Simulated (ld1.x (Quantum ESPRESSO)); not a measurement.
# Building the TM potential for lanthanum (PBE, fully relativistic).

| Quantity | Value |
| --- | --- |
| Element | La (Z = 57) |
| Generator | ld1.x (Quantum ESPRESSO) 7.5 |
| Type | norm-conserving Troullier–Martins (Kleinman–Bylander form) |
| Functional | PBE |
| Relativity | fully relativistic |
| Frozen core | [Kr] 4d10 |
| Valence charge | 11 |
| Reference configuration | 4f0 5s2 5p6 5d1 6s2 6p0 |
| Partial waves | 5s (bound): rc 2.80 bohr; 5p (bound): rc 2.35 bohr; 5d (bound): rc 2.35 bohr; 4f (bound, empty): rc 1.60 bohr |
| Local potential | all-electron potential smoothed inside 1.40 bohr (lloc = -1) |
| Core correction | Bessel-smoothed model core, default radius (core density twice the valence density) |

Open shells are filled in proportion to 2j + 1 (rel_dist='average').

Occupied shells without a wave of their own: 6s. They enter only through the test configuration that unscreens the potential, and ld1.x also counts them in the model core charge.

All-electron outer shells of the reference configuration (PBE, scalar-relativistic, ld1.x):

| shell | level (eV) | outermost node (bohr) | outermost maximum (bohr) |
| --- | --- | --- | --- |
| 4p | -200.00 | 0.34 | 0.63 |
| 4d | -103.85 | 0.32 | 0.68 |
| 5s | -38.92 | 0.77 | 1.41 |
| 5p | -22.40 | 0.83 | 1.58 |
| 4f | -4.35 | – | 0.75 |
| 6s | -3.68 | 1.86 | 3.84 |
| 5d | -3.09 | 0.95 | 2.21 |
| 6p | -1.35 | 2.21 | 4.93 |

Does the generator finish with these settings?

No. ld1.x (Quantum ESPRESSO) 7.5 stopped with "run_pseudo: Errors in PS-KS equation": the pseudo-atom solver did not find the valence states with the expected number of nodes, which is the usual sign of a ghost state. Before that it printed "Warning: n=2, l=0 expected 1 nodes, found 2".

Cost: the calculation behind this lasted 1.9 s of wall time on one thread (processor not recorded).
